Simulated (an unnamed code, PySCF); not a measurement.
oxalic acid (C2H2O4), SMILES O=C(O)C(=O)O.

The structure is a stationary point at PBE0-D3(BJ)/def2-SVP. Other conformers were not sampled.

Vertical ionisation energy (IE) and electron affinity (EA) in eV. Rows of orbital energies are one-electron estimates. Where ΔSCF, EOM or ADC give a negative EA the extra electron is unbound and the value depends on the basis.

| level | IE | EA |
|---|---|---|
| −ε(HOMO), −ε(LUMO), PBE/def2-TZVP (PySCF) | 6.53 | 3.00 |
| ΔSCF, ωB97X-V/def2-TZVPD (unnamed code), final states of multiplicity 2 and 2 | 10.96 | -0.16 |

### Question
What vertical singlet–triplet gap does ΔSCF give with ωB97X-V/def2-TZVPD (unnamed code)? (An estimate is asked for; the answer gives what the named calculation found.)

### Answer
4.13 eV (triplet above singlet where positive).
